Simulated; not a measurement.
The uranium ion U+, 91 electrons, occupied as [Rn] 5f3 7s2.

All-electron calculation, Dirac Kohn-Sham, LB94 model potential, spin-unpolarised, spherical densities, finite nucleus; open shells fill j = l - 1/2 first; Fermi nuclear charge, rms radius 5.8571 fm. Program: a radial shooting solver on a logarithmic mesh with Libxc functionals.

Energy parts (eV):
| part | energy |
|---|---|
| kinetic | 936354.52 |
| electron-nucleus | -1972098.64 |
| Hartree | 285104.86 |
(The LB94 potential has no energy functional, so no total or exchange-correlation energy is given.)

Orbitals (lengths in bohr, moments of r in powers of bohr; r(max) is where P^2 peaks):
1s1/2: occ. 2; eigenvalue (eV) -116007.2; r(max) 0.008124; <r^2> 0.0002614; <r^4> 1.953e-07; small-component weight 1.27e-01
2s1/2: occ. 2; eigenvalue (eV) -21697.63; r(max) 0.04852; <r^2> 0.003848; <r^4> 0.00002646; small-component weight 3.01e-02
2p1/2: occ. 2; eigenvalue (eV) -20961.99; r(max) 0.03456; <r^2> 0.002644; <r^4> 0.00001506; small-component weight 3.03e-02
2p3/2: occ. 4; eigenvalue (eV) -17107.60; r(max) 0.04353; <r^2> 0.003808; <r^4> 0.00002850; small-component weight 2.56e-02
3s1/2: occ. 2; eigenvalue (eV) -5493.550; r(max) 0.1370; <r^2> 0.02488; <r^4> 0.0009402; small-component weight 1.03e-02
3p1/2: occ. 2; eigenvalue (eV) -5149.978; r(max) 0.1267; <r^2> 0.02232; <r^4> 0.0007948; small-component weight 1.03e-02
3p3/2: occ. 4; eigenvalue (eV) -4262.837; r(max) 0.1444; <r^2> 0.02841; <r^4> 0.001263; small-component weight 8.92e-03
3d3/2: occ. 4; eigenvalue (eV) -3704.889; r(max) 0.1111; <r^2> 0.02132; <r^4> 0.0007996; small-component weight 8.82e-03
3d5/2: occ. 6; eigenvalue (eV) -3524.630; r(max) 0.1158; <r^2> 0.02294; <r^4> 0.0009132; small-component weight 8.47e-03
4s1/2: occ. 2; eigenvalue (eV) -1409.207; r(max) 0.3052; <r^2> 0.1159; <r^4> 0.01925; small-component weight 3.72e-03
4p1/2: occ. 2; eigenvalue (eV) -1253.207; r(max) 0.3009; <r^2> 0.1154; <r^4> 0.01953; small-component weight 3.63e-03
4p3/2: occ. 4; eigenvalue (eV) -1023.392; r(max) 0.3356; <r^2> 0.1429; <r^4> 0.02973; small-component weight 3.09e-03
4d3/2: occ. 4; eigenvalue (eV) -770.6175; r(max) 0.3235; <r^2> 0.1423; <r^4> 0.03119; small-component weight 2.90e-03
4d5/2: occ. 6; eigenvalue (eV) -728.2392; r(max) 0.3335; <r^2> 0.1511; <r^4> 0.03503; small-component weight 2.77e-03
4f5/2: occ. 6; eigenvalue (eV) -396.4859; r(max) 0.2833; <r^2> 0.1444; <r^4> 0.03720; small-component weight 2.44e-03
4f7/2: occ. 8; eigenvalue (eV) -385.3644; r(max) 0.2878; <r^2> 0.1488; <r^4> 0.03937; small-component weight 2.39e-03
5s1/2: occ. 2; eigenvalue (eV) -322.9244; r(max) 0.6322; <r^2> 0.4958; <r^4> 0.3455; small-component weight 1.22e-03
5p1/2: occ. 2; eigenvalue (eV) -262.0169; r(max) 0.6501; <r^2> 0.5383; <r^4> 0.4144; small-component weight 1.13e-03
5p3/2: occ. 4; eigenvalue (eV) -206.6244; r(max) 0.7238; <r^2> 0.6704; <r^4> 0.6427; small-component weight 9.29e-04
5d3/2: occ. 4; eigenvalue (eV) -116.8156; r(max) 0.7836; <r^2> 0.8515; <r^4> 1.095; small-component weight 7.38e-04
5d5/2: occ. 6; eigenvalue (eV) -108.6445; r(max) 0.8077; <r^2> 0.9081; <r^4> 1.248; small-component weight 6.95e-04
5f5/2: occ. 3; eigenvalue (eV) -16.4978; r(max) 1.041; <r^2> 2.394; <r^4> 12.17; small-component weight 3.13e-04
5f7/2: occ. 0; eigenvalue (eV) -15.5995; r(max) 1.061; <r^2> 2.533; <r^4> 13.80; small-component weight 2.98e-04
6s1/2: occ. 2; eigenvalue (eV) -60.5179; r(max) 1.342; <r^2> 2.386; <r^4> 8.146; small-component weight 3.02e-04
6p1/2: occ. 2; eigenvalue (eV) -42.6314; r(max) 1.464; <r^2> 2.976; <r^4> 13.04; small-component weight 2.43e-04
6p3/2: occ. 4; eigenvalue (eV) -33.2416; r(max) 1.662; <r^2> 3.879; <r^4> 22.25; small-component weight 1.85e-04
7s1/2: occ. 2; eigenvalue (eV) -13.7010; r(max) 3.175; <r^2> 14.08; <r^4> 287.5; small-component weight 5.43e-05

The highest occupied level is 7s1/2 at -13.701 eV. The configuration is held as typed, so some empty levels lie below it. Summed over all electrons, <r^2> = 80.21 bohr^2, which gives a Langevin (diamagnetic) susceptibility term of -63.5 x 10^-6 cm^3/mol. For comparison, the ionisation energy in NIST's Atomic Spectra Database is 11.6 eV (measured). In exact Kohn-Sham theory the highest level is minus the ionisation energy, but local and semilocal functionals leave it too shallow, through self-interaction and a potential that decays too fast; potentials with the right tail come closer.

Beside tabulated values, note that spin-unpolarised runs miss the spin-polarisation part of the exchange energy of open shells.

Time and hardware: the run behind this took 0.4 s (wall time) on one thread (processor not recorded).
